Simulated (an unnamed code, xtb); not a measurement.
# Relative energy of two structures of CH2F2Ga+

We compare I, a singlet given by its coordinates, with II, a singlet given by its coordinates. Both are isolated ions in the gas phase, relaxed with B3LYP-D3(BJ)/6-311G**.

I (Å):

```tsv
atom	x (Å)	y (Å)	z (Å)
C	0.0820	-0.7982	-0.8298
F	-1.0622	-1.0317	-0.1632
F	1.0409	-1.6514	-0.4286
Ga	0.7065	1.0485	-0.1908
H	-0.0742	-0.8668	-1.9076
H	1.1769	2.3947	0.3992
```

Close contacts (Å): C1–F2 1.34, C1–F3 1.34, C1–Ga4 2.05, C1–H5 1.09, Ga4–H6 1.54.

II (Å):

```tsv
atom	x (Å)	y (Å)	z (Å)
C	-1.7685	0.8482	0.7470
F	-3.4541	-1.4647	-1.6807
F	-2.7409	1.2657	1.5710
Ga	-2.6484	-0.4195	-0.5969
H	-1.0177	0.2446	1.2606
H	-1.3545	1.6601	0.1460
```

Close contacts (Å): C1–F3 1.34, C1–Ga4 2.05, F2–Ga4 1.71, C1–H5 1.09, C1–H6 1.09.

Problem. Estimate which is lower in electronic energy at CCSD(T)/def2-TZVP, and by roughly how much.

Solution. The CCSD(T)/def2-TZVP calculation puts structure II lower, by 30.6 kcal/mol.

The same difference at several levels:

```csv
level,geometry,E(II) − E(I) (kcal/mol),departure from the last row (kcal/mol),"job, with rough time for the two"
GFN2-xTB,GFN2-xTB,−43.3,−12.7,optimisation
HF/STO-3G,GFN2-xTB,−26.3,+4.3,"single point, 0.3 s"
r2SCAN-D4/def2-SVP,GFN2-xTB,−26.4,+4.2,"single point, 2.6 s"
B3LYP-D3(BJ)/6-311G**,B3LYP-D3(BJ)/6-311G**,−27.6,+3.0,"optimisation, 29 s"
HF/def2-TZVP,B3LYP-D3(BJ)/6-311G**,−28.6,+2.0,part of the CCSD(T) run
MP2/def2-TZVP,B3LYP-D3(BJ)/6-311G**,−33.3,−2.7,part of the CCSD(T) run
CCSD(T)/def2-TZVP,B3LYP-D3(BJ)/6-311G**,−30.6,,"single point, 89 s"
```

The levels shown agree on the order. The largest departure from CCSD(T)/def2-TZVP is that of GFN2-xTB, 12.7 kcal/mol.

With harmonic frequencies from B3LYP-D3(BJ)/6-311G** (ideal gas, rigid rotor, one conformer each, 298.15 K, 1 atm): the zero-point term adds +2.2 kcal/mol; ΔH is −28.3 and ΔG −28.7 kcal/mol.

The correlated steps freeze 12 core orbitals; the filled d shell of Ga is correlated, in a basis made for valence electrons. Run with the unnamed code, xtb 6.7.1; the last row on 2 threads of Arm Neoverse V1 on a shared host.
